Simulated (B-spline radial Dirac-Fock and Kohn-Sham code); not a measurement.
# Po³⁺: input and output of one calculation

ΔSCF core binding energies without Breit or QED terms, calculated with a radial B-spline solver. Keys: rel is the Hamiltonian (dirac, or spin-free x2c and nr, where L3 and M5 stand for the whole 2p and 3d shells), method is hf or an exchange,correlation pair (spin-unpolarised, also for the hole states), nuc the nuclear model, radius_factor scales its radius, rmax is the box in bohr, h the logarithmic mesh step, order the B-spline order, points the quadrature points per cell, c_factor scales the speed of light, and damp, ndamp, maxit and tol steer the iteration. The run stops when the commutator error falls below 10·tol·max(1, Z/10), or the numerical noise floor, and the energy has settled to about 1e-8 Ha; the virial ratio is −V/T.

Input (task.json):

```json
{"items": [{"Z": 84, "q": 3, "cfg": [[1, 0, 2], [2, 0, 2], [2, 1, 6], [3, 0, 2], [3, 1, 6], [3, 2, 10], [4, 0, 2], [4, 1, 6], [4, 2, 10], [4, 3, 14], [5, 0, 2], [5, 1, 6], [5, 2, 10], [6, 0, 2], [6, 1, 1]], "A": 209, "rrms": 5.5628, "do": "settings", "holes": ["K", "L3", "M5"],
  "settings": [{"rel": "dirac", "method": "hf", "nuc": "fermi", "radius_factor": 1.0, "rmax": 45.0, "h": 0.4, "order": 8, "points": 10, "c_factor": 1.0, "maxit": 60, "damp": 0.5, "ndamp": 3, "tol": 1e-08}]}]}
```

Command: `python xray2_run.py task.json out`

Ground-state iterations:

```
iter   energy (Ha)        error
   1   -22227.39976458  3.06e+00
   2   -22228.95254210  1.24e-01
   3   -22229.01442136  4.80e-02
   4   -22229.02165518  2.14e-02
   5   -22229.02295827  4.06e-03
   6   -22229.02303897  5.34e-04
   7   -22229.02304060  1.05e-04
   8   -22229.02304065  3.90e-05
   9   -22229.02304067  3.14e-06
  10   -22229.02304067  1.95e-07
```

The ground state converged in 10 iterations, with total energy -22229.02304 Ha, virial ratio 1.85258 and highest orbital energy -33.36 eV. ΔSCF binding energies: K (1s) 93670.4 eV, L3 (2p3/2) 13891.4 eV, M5 (3d5/2) 2723.3 eV.
